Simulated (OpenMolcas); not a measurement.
**Yb⁴⁺: CASPT2 settings compared**

```yaml
Program: OpenMolcas
Basis: ANO-RCC-VQZP [9s8p6d4f3g2h]
Scalar_Hamiltonian: DKH2, point nucleus
Active_space: 12 electrons in 7 orbitals (4f)
State_averaging: 2S+1 = 3 even, 21 roots; 2S+1 = 1 even, 27 roots kept (CI in the orbitals of an earlier block)
Spin-orbit_coupling: state interaction with AMFI integrals over the reference wave functions, term energies averaged over their components
```

Methods on the same reference wave functions:
A. CASSCF
B. SS-CASPT2, IPEA 0.4 Eh, sigma2 regulariser 0.5 Eh (closed shells correlated: 5s 5p)
C. SS-CASPT2, IPEA 0.2 Eh, no level shift (closed shells correlated: 5s 5p)
D. XMS-CASPT2, IPEA 0 Eh, sigma1 regulariser 0.1 Eh (closed shells correlated: none)

Energies in cm⁻¹ above 4f¹² ³H₆, the measured ground level; measured values from the list in Tchang-Brillet, Wyart, Meftah and Ait Mammar, Atoms 6, 52 (2018).

| Level | A | B | C | D | Measured |
| --- | --- | --- | --- | --- | --- |
| 4f¹² ³H₆ | 0.0 | 0.0 | 0.0 | 0.0 | 0.0 |
| 4f¹² ³F₄ [55 %] | 7285 | 6540 | 6480 | 6950 |  |
| 4f¹² ³H₅ | 9715 | 9730 | 9730 | 9720 | 9580 |
| 4f¹² ³H₄ [57 %] | 15225 | 14830 | 14810 | 15040 | 14405 |
| 4f¹² ³F₃ | 18317 | 17020 | 16910 | 17780 | 16372 |
| 4f¹² ³F₂ | 19609 | 17990 | 17890 | 18890 | 16877 |
| 4f¹² ¹G₄ [56 %] | 25080 | 24950 | 24960 | 24960 | 24193 |
| 4f¹² ¹I₆ | 45276 | 42890 | 42950 | 44090 | 39038 |
| 4f¹² ³P₁ | 49856 | 45290 | 45130 | 47260 | 41081 |
| 4f¹² ³P₂ [63 %] | 50977 | 47010 | 46880 | 48770 | 43120 |
| 4f¹² ³P₀ | 51420 | 46850 | 46690 | 48830 | 39792 |

Deviations, from unrounded energies. A percentage is the sum of absolute deviations over the sum of measured energies, with the sign that they share, or ± where signs differ.

```csv
Against measurement,Levels,A,B,C,D
mean absolute deviation (cm-1),9,4600,2500,2400,3400
fine structure of the ground term (%),2,+4.0,+2.4,+2.3,+3.3
other terms of the ground configuration (%),7,+18.2,+9.8,+9.5,+13.7
```

B, C lie about equally close to measurement and A furthest from it. The largest miss of C in the table is 4f¹² ³P₀, by +6900 cm-1. The ranking rests on the paired levels alone, and a cruder setting can come out closer through cancelling errors.

Among B to D the level of the table that moves most is 4f¹² ³P₁, by 2100 cm-1 (lowest in C, highest in D).

The mean deviations of B to D differ by less than CASPT2's widest spread within a term (1100 cm-1), so their order carries little weight.

From A to B the spin-free energies of the other terms of 4f¹² shown, above ³H, scale by factors of 0.85 to 1.00.

The lowest spin-free term lies below A's lowest term by 0.893 hartree in B, 0.896 hartree in C, 0.414 hartree in D.

Notes on single computed levels and their measured partners. Energies are in cm⁻¹, with the miss, computed minus measured, in parentheses; the term weight is the lowest over the columns.

| Level | Measured | A | B | C | D | Term weight % | Paired by | Pair |
| --- | --- | --- | --- | --- | --- | --- | --- | --- |
| 4f¹² ³P₁ | 41081 | 49856 (+8775) | 45290 (+4209) | 45130 (+4049) | 47260 (+6179) | 100 | name (listed term from a fit) | firm |
| 4f¹² ³P₀ | 39792 | 51420 (+11628) | 46850 (+7058) | 46690 (+6898) | 48830 (+9038) | 100 | name (listed term from a fit) | firm |

"Name" means that the configuration has one term of that name, and list and calculation one level of it with that J. These measured values were read from a digital text, not a scan. As paired, the computed order differs from the listed one for the levels of 4f¹² ³P. The spin-orbit step lacks a higher ¹S term of 4f¹², which would mix with 4f¹² ³P₀ and lower it. The pairing is firm, so the calculation misses by these amounts.

Term energies are means over components that CASPT2 splits; among the terms shown or strongly mixed into the levels shown the widest spread is 1100 cm-1 (4f¹² ¹I, C). Terms from blocks run as CI alone lack orbitals of their own. Some firmly paired levels miss their measured energy by over 15 % even with CASPT2 (concerns B, C, D). The CASPT2 spread within a term exceeds the gap to the next term for 4f¹² ¹I and 4f¹² ³P, so the order of their levels is uncertain (concerns C). Computed and measured levels are paired by configuration, term and J, however far they differ. A level stays unpaired where the measured list used here lacks it, where its name finds no single partner or where under 55 % of it is one term. A level without a partner can miss by more than the paired ones, and the real levels can be mixed otherwise than the computed ones. Levels of configurations outside the active space are missing. Levels that lie high or do not pair safely by name in every column are left out.

The term weight is that of the spin-free term in the level, not the purity of its configuration. A share in square brackets marks a mixed level and gives the weight of the term that names it, the lowest over the columns.

Timing: 4 timed runs behind this took 17 to 72 s of wall time each, on one thread of Intel Xeon 6975P-C (Granite Rapids). Launch command: `OMP_NUM_THREADS=1 MOLCAS_MEM=2252 MOLCAS_PROJECT=a pymolcas a.inp > a.log`. The hosts were shared with other jobs, which can slow a run.
